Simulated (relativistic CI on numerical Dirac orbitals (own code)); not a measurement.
# What each ingredient does to the levels of Es XXI

Base calculation: Dirac-Coulomb-Breit CI, orbitals from a KLI potential per configuration, model QED (radiative potential, 1s self-energy scaled to tabulated hydrogen-like ionisation energies), unscaled Slater integrals.

Configurations in the expansion (outside the closed core [Xe] 4f14): 5d¹⁰6s, 5d¹⁰5f, 5d¹⁰6p, 5d¹⁰6d, 5d⁹6s5f, 5d¹⁰6f, 5d⁹6s², 5d¹⁰6g, 5d¹⁰5g, 5d¹⁰7s, 5d⁹6s5g. Double excitations out of closed p, d and f shells are left out; levels of such configurations are missing from the list, as are those of other unlisted configurations, and high levels can miss mixing partners.

Variants: (1) non-relativistic limit. Shifts of the energy above 5d¹⁰6s ²S1/2, in cm⁻¹, for the lowest level and the first level of each name with at least 55 % of one term (blank where a level changes its place among those of its configuration and J or its character, or is not in the variant):

```
          Level     Base     Δ(1)
   5d¹⁰6s ²S1/2        0        0
  5d¹⁰5f ²F°5/2   140419  -420635
  5d¹⁰5f ²F°7/2   164243  -444460
  5d¹⁰6p ²P°1/2   259000   -49326
  5d¹⁰6p ²P°3/2   515547  -305873
   5d¹⁰6d ²D3/2   918245  -324185
   5d¹⁰6d ²D5/2   961760  -367701
   5d⁹6s² ²D5/2  1023684  +439581
 5d⁹6s5f ⁴P°1/2  1091323    +7397
 5d⁹6s5f ⁴P°3/2  1103903    -5183
 5d⁹6s5f ²P°1/2  1117154    -4662
5d⁹6s5f ⁴H°11/2  1128443    -2776
5d⁹6s5f ⁴H°13/2  1138686   -13019
   5d⁹6s² ²D3/2  1147917  +315349
5d⁹6s5f ²H°11/2  1156832   -17518
5d⁹6s5f ⁴G°11/2  1172777         
 5d⁹6s5f ²G°9/2  1186848         
 5d⁹6s5f ⁴D°1/2  1200274   -55523
   5d¹⁰5g ²G9/2  1234968  -389264
   5d¹⁰5g ²G7/2  1235165  -389461
 5d⁹6s5f ⁴H°7/2  1246380         
 5d⁹6s5f ⁴G°5/2  1281572  -119646
```

At this charge transitions that keep the count of f electrons are usually good to a few per cent. Levels that differ in their count of f electrons can be misplaced by several ten thousand cm⁻¹, since the correlation energy of f electrons is missing or only estimated; rates across such gaps can be off by orders of magnitude.

Ionisation energy from one configuration of each of the two ions, the ground ones as tabulated or assumed: base 421.224 eV. The NIST ASD value (theoretical) is 421 ± 4 eV.

LS names give the leading component of a level, which can be under half, so a name can repeat, a term be missing and a line seem to break the LS rules.

Cost: of two timed runs behind this, the shorter took 0.63 s of wall time and the longer 0.88 s, on one thread of Arm Neoverse V2. The hosts were shared with other jobs.
